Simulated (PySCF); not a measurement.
PySCF input for CH8N2Si2, SMILES C1N[Si@H](N)[SiH2]1, M06-2X/def2-TZVP. Geometry: PBE0-D3(BJ)/def2-SVP. The structure was generated by enumeration; whether it is a known compound was not checked. The values are those of a single conformer.

```python
import numpy as np
from pyscf import gto, scf, dft, lo
from pyscf.data import radii
from pyscf.prop.polarizability import rks as pol

mol = gto.M(
    atom='''
    N     2.02574600   -1.03700282    0.62057233
    Si    0.51989234   -0.79208268   -0.17452062
    N    -0.82629338   -0.54209495    0.89923245
    C    -1.59027847    0.64531643    0.51888074
    Si   -0.39460627    1.25915261   -0.86362236
    H     2.41804025   -0.36384265    1.26743864
    H     2.72409664   -1.66660460    0.24581985
    H     0.46424834   -1.94962098   -1.12786817
    H    -1.18634175   -1.13629657    1.63971097
    H    -1.71353521    1.36633800    1.34836280
    H    -2.59938980    0.41994655    0.12448031
    H     0.31428342    2.53043289   -0.50877068
    H    -1.02990449    1.44245424   -2.20708985
    ''',
    basis='def2-TZVP',
    charge=0,
    spin=0,
    max_memory=1600,
    verbose=4,
)
mf = dft.RKS(mol, xc='m06-2x').density_fit(auxbasis='def2-universal-jkfit')
mf.grids.level = 4
mf.conv_tol = 1e-10
mf.max_cycle = 100
mf.kernel()
mf.analyze()

# [left out here: the lines that compute and print the populations, bond orders and multipoles]
```

Log of the run:

```
PySCF version 2.14.0

[INPUT] verbose = 4
[INPUT] num. atoms = 13
[INPUT] num. electrons = 56
[INPUT] charge = 0
[INPUT] spin (= nelec alpha-beta = 2S) = 0
[INPUT] symmetry False subgroup None
[INPUT] Mole.unit = angstrom
[INPUT] Symbol           X                Y                Z      unit          X                Y                Z       unit  Magmom
[INPUT]  1 N      2.025746000000  -1.037002820000   0.620572330000 AA    3.828105137933  -1.959651320202   1.172711744183 Bohr   0.0
[INPUT]  2 Si     0.519892340000  -0.792082680000  -0.174520620000 AA    0.982454136859  -1.496819333212  -0.329796174889 Bohr   0.0
[INPUT]  3 N     -0.826293380000  -0.542094950000   0.899232450000 AA   -1.561468186741  -1.024410989010   1.699303052822 Bohr   0.0
[INPUT]  4 C     -1.590278470000   0.645316430000   0.518880740000 AA   -3.005190770092   1.219471316382   0.980542489912 Bohr   0.0
[INPUT]  5 Si    -0.394606270000   1.259152610000  -0.863622360000 AA   -0.745697777336   2.379453581931  -1.632009735451 Bohr   0.0
[INPUT]  6 H      2.418040250000  -0.363842650000   1.267438640000 AA    4.569433830675  -0.687562960936   2.395111909291 Bohr   0.0
[INPUT]  7 H      2.724096640000  -1.666604600000   0.245819850000 AA    5.147796586448  -3.149426251940   0.464532192482 Bohr   0.0
[INPUT]  8 H      0.464248340000  -1.949620980000  -1.127868170000 AA    0.877302216384  -3.684249698906  -2.131361945914 Bohr   0.0
[INPUT]  9 H     -1.186341750000  -1.136296570000   1.639710970000 AA   -2.241860997637  -2.147289313583   3.098604656745 Bohr   0.0
[INPUT] 10 H     -1.713535210000   1.366338000000   1.348362800000 AA   -3.238112251699   2.582004613586   2.548036408552 Bohr   0.0
[INPUT] 11 H     -2.599389800000   0.419946550000   0.124480310000 AA   -4.912134812988   0.793583966456   0.235233693801 Bohr   0.0
[INPUT] 12 H      0.314283420000   2.530432890000  -0.508770680000 AA    0.593909589292   4.781825138692  -0.961437245409 Bohr   0.0
[...]
MO #187 energy= 4.42152793841465   occ= 0
MO #188 energy= 4.49842038763351   occ= 0
MO #189 energy= 4.66392210225255   occ= 0
MO #190 energy= 4.71015569471887   occ= 0
MO #191 energy= 4.76155200115844   occ= 0
MO #192 energy= 4.82746549198282   occ= 0
MO #193 energy= 4.84973565674991   occ= 0
MO #194 energy= 4.89949575574568   occ= 0
MO #195 energy= 4.94850952180764   occ= 0
MO #196 energy= 5.01759334547199   occ= 0
MO #197 energy= 5.03245847413312   occ= 0
MO #198 energy= 5.08071264035202   occ= 0
MO #199 energy= 5.1566588273658    occ= 0
MO #200 energy= 5.25229407587364   occ= 0
MO #201 energy= 5.27654844728606   occ= 0
MO #202 energy= 5.29206310744477   occ= 0
MO #203 energy= 5.6190096257271    occ= 0
MO #204 energy= 5.66185146650119   occ= 0
MO #205 energy= 6.3025971219472    occ= 0
MO #206 energy= 6.36579837752717   occ= 0
MO #207 energy= 6.44784346484051   occ= 0
MO #208 energy= 6.53166061882648   occ= 0
MO #209 energy= 6.63715176332181   occ= 0
MO #210 energy= 6.95209373000487   occ= 0
MO #211 energy= 10.9787433966634   occ= 0
MO #212 energy= 11.5456986832235   occ= 0
MO #213 energy= 22.3659750369952   occ= 0
MO #214 energy= 31.8700878237774   occ= 0
MO #215 energy= 32.2246998332644   occ= 0
 ** Mulliken pop on meta-lowdin orthogonal AOs  **
 ** Mulliken pop  **
pop of  0 N 1s            1.99997
pop of  0 N 2s            1.32284
pop of  0 N 3s            0.00198
pop of  0 N 4s            0.00226
pop of  0 N 5s            0.00017
pop of  0 N 2px           1.39312
pop of  0 N 2py           1.45757
pop of  0 N 2pz           1.52470
pop of  0 N 3px           0.00382
pop of  0 N 3py           0.01403
pop of  0 N 3pz           0.01631
pop of  0 N 4px           0.00155
pop of  0 N 4py           0.00077
pop of  0 N 4pz           0.00079
pop of  0 N 3dxy          0.00096
pop of  0 N 3dyz          0.00209
pop of  0 N 3dz^2         0.00033
pop of  0 N 3dxz          0.00173
pop of  0 N 3dx2-y2       0.00066
pop of  0 N 4dxy          0.00032
pop of  0 N 4dyz          0.00016
pop of  0 N 4dz^2         0.00018
pop of  0 N 4dxz          0.00023
pop of  0 N 4dx2-y2       0.00007
pop of  0 N 4f-3          0.00019
pop of  0 N 4f-2          0.00067
pop of  0 N 4f-1          0.00022
pop of  0 N 4f+0          0.00026
pop of  0 N 4f+1          0.00018
pop of  0 N 4f+2          0.00041
pop of  0 N 4f+3          0.00029
pop of  1 Si 1s           1.99999
pop of  1 Si 2s           1.99969
pop of  1 Si 3s           0.98905
pop of  1 Si 4s           0.00308
pop of  1 Si 5s           0.00033
pop of  1 Si 2px          1.99994
pop of  1 Si 2py          1.99993
pop of  1 Si 2pz          1.99993
pop of  1 Si 3px          0.56853
pop of  1 Si 3py          0.87498
pop of  1 Si 3pz          0.69252
pop of  1 Si 4px          0.00640
pop of  1 Si 4py          0.00760
pop of  1 Si 4pz          0.00848
pop of  1 Si 5px          0.00156
pop of  1 Si 5py          0.00023
pop of  1 Si 5pz          0.00094
pop of  1 Si 6px          0.00013
pop of  1 Si 6py          0.00002
pop of  1 Si 6pz          0.00006
pop of  1 Si 3dxy         0.00759
pop of  1 Si 3dyz         0.01696
pop of  1 Si 3dz^2        0.01230
pop of  1 Si 3dxz         0.01099
pop of  1 Si 3dx2-y2      0.01708
pop of  1 Si 4dxy         0.00083
pop of  1 Si 4dyz         0.00218
pop of  1 Si 4dz^2        0.00050
pop of  1 Si 4dxz         0.00241
pop of  1 Si 4dx2-y2      0.00272
pop of  1 Si 4f-3         0.00034
pop of  1 Si 4f-2         0.00060
pop of  1 Si 4f-1         0.00048
pop of  1 Si 4f+0         0.00024
pop of  1 Si 4f+1         0.00061
pop of  1 Si 4f+2         0.00140
pop of  1 Si 4f+3         0.00133
pop of  2 N 1s            1.99997
pop of  2 N 2s            1.31320
pop of  2 N 3s            0.00243
pop of  2 N 4s            0.00158
pop of  2 N 5s            0.00015
pop of  2 N 2px           1.44683
pop of  2 N 2py           1.32899
pop of  2 N 2pz           1.46795
pop of  2 N 3px           0.00895
pop of  2 N 3py           0.00801
pop of  2 N 3pz           0.01151
pop of  2 N 4px           0.00109
pop of  2 N 4py           0.00043
pop of  2 N 4pz           0.00068
pop of  2 N 3dxy          0.00063
pop of  2 N 3dyz          0.00177
pop of  2 N 3dz^2         0.00031
pop of  2 N 3dxz          0.00186
pop of  2 N 3dx2-y2       0.00049
pop of  2 N 4dxy          0.00025
pop of  2 N 4dyz          0.00024
pop of  2 N 4dz^2         0.00016
pop of  2 N 4dxz          0.00029
pop of  2 N 4dx2-y2       0.00015
pop of  2 N 4f-3          0.00007
pop of  2 N 4f-2          0.00047
pop of  2 N 4f-1          0.00034
pop of  2 N 4f+0          0.00022
pop of  2 N 4f+1          0.00029
pop of  2 N 4f+2          0.00034
pop of  2 N 4f+3          0.00018
pop of  3 C 1s            1.99995
pop of  3 C 2s            1.04778
pop of  3 C 3s            0.00162
pop of  3 C 4s            0.00169
pop of  3 C 5s            0.00014
pop of  3 C 2px           1.09526
pop of  3 C 2py           0.99192
pop of  3 C 2pz           1.16136
pop of  3 C 3px           0.00321
pop of  3 C 3py           0.00231
pop of  3 C 3pz           0.00247
pop of  3 C 4px           0.00035
pop of  3 C 4py           0.00051
pop of  3 C 4pz           0.00040
pop of  3 C 3dxy          0.00148
pop of  3 C 3dyz          0.00157
pop of  3 C 3dz^2         0.00080
pop of  3 C 3dxz          0.00216
pop of  3 C 3dx2-y2       0.00239
pop of  3 C 4dxy          0.00018
pop of  3 C 4dyz          0.00032
pop of  3 C 4dz^2         0.00040
pop of  3 C 4dxz          0.00022
pop of  3 C 4dx2-y2       0.00022
pop of  3 C 4f-3          0.00007
pop of  3 C 4f-2          0.00029
pop of  3 C 4f-1          0.00032
pop of  3 C 4f+0          0.00007
pop of  3 C 4f+1          0.00010
pop of  3 C 4f+2          0.00053
pop of  3 C 4f+3          0.00024
pop of  4 Si 1s           1.99999
pop of  4 Si 2s           1.99969
pop of  4 Si 3s           1.11930
pop of  4 Si 4s           0.00258
pop of  4 Si 5s           0.00029
pop of  4 Si 2px          1.99993
pop of  4 Si 2py          1.99993
pop of  4 Si 2pz          1.99993
pop of  4 Si 3px          0.80682
pop of  4 Si 3py          0.92148
pop of  4 Si 3pz          0.78117
pop of  4 Si 4px          0.00485
pop of  4 Si 4py          0.00653
pop of  4 Si 4pz          0.00669
pop of  4 Si 5px          0.00045
pop of  4 Si 5py          0.00034
pop of  4 Si 5pz          0.00037
pop of  4 Si 6px          0.00002
pop of  4 Si 6py          0.00002
pop of  4 Si 6pz          0.00003
pop of  4 Si 3dxy         0.00980
pop of  4 Si 3dyz         0.00288
pop of  4 Si 3dz^2        0.00695
pop of  4 Si 3dxz         0.00728
pop of  4 Si 3dx2-y2      0.00319
pop of  4 Si 4dxy         0.00130
pop of  4 Si 4dyz         0.00056
pop of  4 Si 4dz^2        0.00193
pop of  4 Si 4dxz         0.00146
pop of  4 Si 4dx2-y2      0.00089
pop of  4 Si 4f-3         0.00019
pop of  4 Si 4f-2         0.00017
pop of  4 Si 4f-1         0.00060
pop of  4 Si 4f+0         0.00045
pop of  4 Si 4f+1         0.00076
pop of  4 Si 4f+2         0.00032
pop of  4 Si 4f+3         0.00085
pop of  5 H 1s            0.75315
pop of  5 H 2s            0.00516
pop of  5 H 3s            0.00375
pop of  5 H 2px           0.00029
pop of  5 H 2py           0.00085
pop of  5 H 2pz           0.00104
pop of  6 H 1s            0.74836
pop of  6 H 2s            0.00516
pop of  6 H 3s            0.00373
pop of  6 H 2px           0.00044
pop of  6 H 2py           0.00091
pop of  6 H 2pz           0.00095
pop of  7 H 1s            1.12850
pop of  7 H 2s            0.00318
pop of  7 H 3s            0.00180
pop of  7 H 2px           0.00016
pop of  7 H 2py           0.00292
pop of  7 H 2pz           0.00176
pop of  8 H 1s            0.76741
pop of  8 H 2s            0.00493
pop of  8 H 3s            0.00376
pop of  8 H 2px           0.00063
pop of  8 H 2py           0.00067
pop of  8 H 2pz           0.00094
pop of  9 H 1s            0.89059
pop of  9 H 2s            0.00358
pop of  9 H 3s            0.00245
pop of  9 H 2px           0.00010
pop of  9 H 2py           0.00033
pop of  9 H 2pz           0.00058
pop of  10 H 1s           0.89366
pop of  10 H 2s           0.00360
pop of  10 H 3s           0.00246
pop of  10 H 2px          0.00067
pop of  10 H 2py          0.00021
pop of  10 H 2pz          0.00019
pop of  11 H 1s           1.07937
pop of  11 H 2s           0.00267
pop of  11 H 3s           0.00043
pop of  11 H 2px          0.00080
pop of  11 H 2py          0.00252
pop of  11 H 2pz          0.00027
pop of  12 H 1s           1.07721
pop of  12 H 2s           0.00284
pop of  12 H 3s           0.00045
pop of  12 H 2px          0.00070
pop of  12 H 2py          0.00010
pop of  12 H 2pz          0.00285
 [note: PySCF takes these on meta-Lowdin orbitals]
 ** Mulliken atomic charges  **
charge of    0N =     -0.74883
charge of    1Si =      0.76805
charge of    2N =     -0.59982
charge of    3C =     -0.32032
charge of    4Si =      0.31000
charge of    5H =      0.23577
charge of    6H =      0.24046
charge of    7H =     -0.13832
charge of    8H =      0.22166
charge of    9H =      0.10237
charge of   10H =      0.09921
charge of   11H =     -0.08606
charge of   12H =     -0.08416
Dipole moment(X, Y, Z, Debye):  0.74615, -0.26980,  0.75117
Mulliken charges [-0.6747  0.4326 -0.4668 -0.2684  0.0783  0.253   0.2525 -0.0488  0.2182
  0.132   0.1326 -0.0193 -0.0212] spin [0. 0. 0. 0. 0. 0. 0. 0. 0. 0. 0. 0. 0.]
lowdin charges [-0.2689  0.0107 -0.0994 -0.4451  0.2135  0.1558  0.1575 -0.0419  0.1528
  0.1174  0.1179 -0.0348 -0.0355] spin [0. 0. 0. 0. 0. 0. 0. 0. 0. 0. 0. 0. 0.]
meta_lowdin charges [-0.7488  0.7681 -0.5998 -0.3203  0.31    0.2358  0.2405 -0.1383  0.2217
  0.1024  0.0992 -0.0861 -0.0842] spin [0. 0. 0. 0. 0. 0. 0. 0. 0. 0. 0. 0. 0.]
IAO charges [-0.8727  0.924  -0.7033 -0.4078  0.4079  0.2687  0.2733 -0.1698  0.2532
  0.129   0.1254 -0.1146 -0.1132] spin [0. 0. 0. 0. 0. 0. 0. 0. 0. 0. 0. 0. 0.]
bond order N1-Si2: Mayer 1.117, Wiberg (Lowdin) 1.563
bond order Si2-N3: Mayer 1.150, Wiberg (Lowdin) 1.392
bond order Si2-C4: Mayer -0.007, Wiberg (Lowdin) 0.290
bond order N3-C4: Mayer 0.921, Wiberg (Lowdin) 1.363
bond order Si2-Si5: Mayer 0.936, Wiberg (Lowdin) 1.003
bond order N3-Si5: Mayer 0.010, Wiberg (Lowdin) 0.252
bond order C4-Si5: Mayer 0.905, Wiberg (Lowdin) 1.099
bond order N1-H6: Mayer 0.910, Wiberg (Lowdin) 0.958
bond order N1-H7: Mayer 0.913, Wiberg (Lowdin) 0.957
bond order Si2-H8: Mayer 0.937, Wiberg (Lowdin) 0.907
bond order N3-H9: Mayer 0.906, Wiberg (Lowdin) 0.914
bond order C4-H10: Mayer 0.953, Wiberg (Lowdin) 0.891
bond order C4-H11: Mayer 0.952, Wiberg (Lowdin) 0.889
bond order Si5-H12: Mayer 0.952, Wiberg (Lowdin) 0.943
bond order Si5-H13: Mayer 0.952, Wiberg (Lowdin) 0.946
dipole / D [ 0.7461 -0.2698  0.7512] traceless quadrupole (Buckingham) / D A [[ 5.686  -1.2796 -0.7347]
 [-1.2796 -3.5332  0.456 ]
 [-0.7347  0.456  -2.1528]]
ESP charges [-1.0091  0.4971 -0.4537 -0.1842  0.0124  0.3979  0.3956 -0.0884  0.2815
  0.1027  0.0894 -0.0161 -0.0252]
Isotropic polarizability 79.6508913331
Polarizability anisotropy 8.66718220256
 [note: in bohr^3; PySCF takes this from the diagonal elements alone, so it depends on the axes. The off-diagonal elements are large here (xy -9.87, xz 0.38, yz -6.38), and the rotationally invariant anisotropy is much larger]
```

The calculation finished and met its thresholds.

Cost: roughly 5 core-minutes.
